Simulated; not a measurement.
Reactions of `C=C[SiH](O)Cl`.

Isolated molecules relaxed with PBE0-D4/def2-TZVP; ΔE leaves out vibrations. CCSD(T)/CBS adds triple-zeta CCSD(T) − MP2 to the extrapolated MP2 energy (def2 sets, frozen cores). This one scheme is used for every species. def2 core potentials past Kr. For Ga, I, Se, Sn outer-core shells are correlated without core-valence functions, which leaves a few kJ/mol of doubt a bond. Scalar relativity is left out up to krypton. One conformer a species, not always the lowest. Close contacts that the SMILES don't draw, and that count in the energies: I···B 2.66 Å in `BB(C)I`.

| reaction | CCSD(T)/CBS(def2) (kJ/mol) |
| --- | --- |
| `C=C[SiH](O)Cl` + `O[SiH2][CH2][SnH3]` → `C=C[SiH](O)[SiH2]O` + `Cl[CH2][SnH3]` | 223 |
| `C=C[SiH](O)Cl` + `O[SiH](O)S` → `O[SiH](O)S[SiH](O)Cl` + `C=C` | -68 |
| `C=C[SiH](O)Cl` + `C=CBCl` → `C=C[SiH](Cl)C=C` + `OBCl` | ? |
| `C=C[SiH](O)Cl` + `CC[SiH](O)F` → `C=C[Si@@H](O)[Si@@H](O)F` + `CCCl` | ? |
| `C=C[SiH](O)Cl` + `[OH][Al]([F])[SeH]` → `C=C[SiH](O)O` + `[F][Al]([Cl])[SeH]` | ? |
| `C=C[SiH](O)Cl` + `O[SiH](O)N[SiH](O)Cl` → `O[Si@@H](Cl)N[Si@@H](O)Cl` + `C=C[SiH](O)O` | 7 |
| `C=C[SiH](O)Cl` + `BB(C)I` → `C=C[SiH](O)I` + `BB(C)Cl` | 11 |
| `C=C[SiH](O)Cl` + `C[O][Ga]([CH3])[Cl]` → `C=C[Si](O)(Cl)Cl` + `C[O][GaH][CH3]` | 19 |
| `C=C[SiH](O)Cl` + `O[SiH2]S[Si](F)(Cl)Cl` → `C=C[SiH](O)S[SiH2]O` + `F[Si](Cl)(Cl)Cl` | 6 |
| `C=C[SiH](O)Cl` + `CCCCCS` → `O[SiH](S)Cl` + `C=CCCCCC` | -73 |

Q: Fill in the missing values. (Estimate.)

A: the program gave: `C=C[SiH](O)Cl` + `C=CBCl` → `C=C[SiH](Cl)C=C` + `OBCl`: -16.3 kJ/mol; `C=C[SiH](O)Cl` + `CC[SiH](O)F` → `C=C[Si@@H](O)[Si@@H](O)F` + `CCCl`: +189.4 kJ/mol; `C=C[SiH](O)Cl` + `[OH][Al]([F])[SeH]` → `C=C[SiH](O)O` + `[F][Al]([Cl])[SeH]`: -28.2 kJ/mol.

Largest T1 diagnostic: 0.014, for `C[O][GaH][CH3]`.

Wall-clock times of runs on species here (5 to 21 atoms): PBE0-D4/def2-TZVP relaxation (30 runs), 2.9 s to 1.8 min each on 2 to 4 threads, plus one NVIDIA H100 GPU for 11 of the runs; PBE0-D4/def2-TZVP vibrational analysis (19 runs), 12 s to 2.9 min each on 2 to 4 threads, plus one NVIDIA H100 GPU for one of the runs. They ran on various AMD EPYC, Arm Neoverse and Intel Xeon processors (where recorded). Some hosts and some GPUs were shared with other jobs. The program was a development build.
